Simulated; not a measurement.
The numbers below are computed, except where a source is named.
La2+, configuration [Xe] 5d0.5 6s0.5 (fractional occupations, a model configuration).

Level of theory: Dirac Kohn-Sham, Wu-Cohen GGA, spin-unpolarised, spherical densities, point nucleus; open shells fill j = l - 1/2 first (a radial shooting solver on a logarithmic mesh with Libxc functionals).

Energy parts (hartree):
| part | energy |
|---|---|
| total | -8496.0133 |
| kinetic | 9092.7387 |
| electron-nucleus | -20643.8229 |
| Hartree | 3257.7335 |
| exchange-correlation | -202.6626 |

Orbitals (lengths in bohr, moments of r in powers of bohr; r(max) is where P^2 peaks):
\begin{tabular}{lrrrrrr}
orbital & occ. & eigenvalue (hartree) & <r> & r(max) & <r^4> & small-component weight \\ \hline
1s1/2 & 2 & -1423.278 & 0.02507 & 0.01608 & 1.919e-06 & 4.44e-02 \\
2s1/2 & 2 & -226.9124 & 0.1070 & 0.09110 & 0.0003178 & 9.61e-03 \\
2p1/2 & 2 & -214.0601 & 0.08991 & 0.06949 & 0.0002005 & 9.65e-03 \\
2p3/2 & 4 & -198.8758 & 0.09601 & 0.07466 & 0.0002480 & 9.09e-03 \\
3s1/2 & 2 & -48.93471 & 0.2849 & 0.2606 & 0.01310 & 2.93e-03 \\
3p1/2 & 2 & -43.51246 & 0.2747 & 0.2473 & 0.01224 & 2.87e-03 \\
3p3/2 & 4 & -40.55387 & 0.2868 & 0.2585 & 0.01439 & 2.71e-03 \\
3d3/2 & 4 & -31.04438 & 0.2578 & 0.2082 & 0.01114 & 2.59e-03 \\
3d5/2 & 6 & -30.41139 & 0.2616 & 0.2114 & 0.01172 & 2.55e-03 \\
4s1/2 & 2 & -10.28762 & 0.6542 & 0.6086 & 0.3396 & 8.97e-04 \\
4p1/2 & 2 & -8.29247 & 0.6746 & 0.6190 & 0.4011 & 8.32e-04 \\
4p3/2 & 4 & -7.66154 & 0.7016 & 0.6432 & 0.4690 & 7.82e-04 \\
4d3/2 & 4 & -4.38925 & 0.7621 & 0.6673 & 0.7396 & 6.41e-04 \\
4d5/2 & 6 & -4.27975 & 0.7717 & 0.6752 & 0.7776 & 6.28e-04 \\
5s1/2 & 2 & -1.93630 & 1.549 & 1.406 & 10.57 & 2.02e-04 \\
5p1/2 & 2 & -1.38924 & 1.729 & 1.536 & 17.08 & 1.63e-04 \\
5p3/2 & 4 & -1.29410 & 1.803 & 1.601 & 20.21 & 1.51e-04 \\
5d3/2 & 0.5 & -0.57404 & 2.515 & 2.098 & 87.51 & 7.85e-05 \\
5d5/2 & 0 & -0.56457 & 2.549 & 2.126 & 92.22 & 7.65e-05 \\
6s1/2 & 0.5 & -0.51091 & 3.713 & 3.381 & 339.6 & 4.17e-05 \\
\end{tabular}

The highest occupied level is 6s1/2 at -13.903 eV. The configuration is held as typed, so some empty levels lie below it. The density falls to 0.001 e/bohr^3 at r = 4.18 bohr. Summed over all electrons, <r^2> = 50.86 bohr^2, which gives a Langevin (diamagnetic) susceptibility term of -40.3 x 10^-6 cm^3/mol.

Run time: the calculation behind this took 0.2 s (wall time) on one thread (processor not recorded).
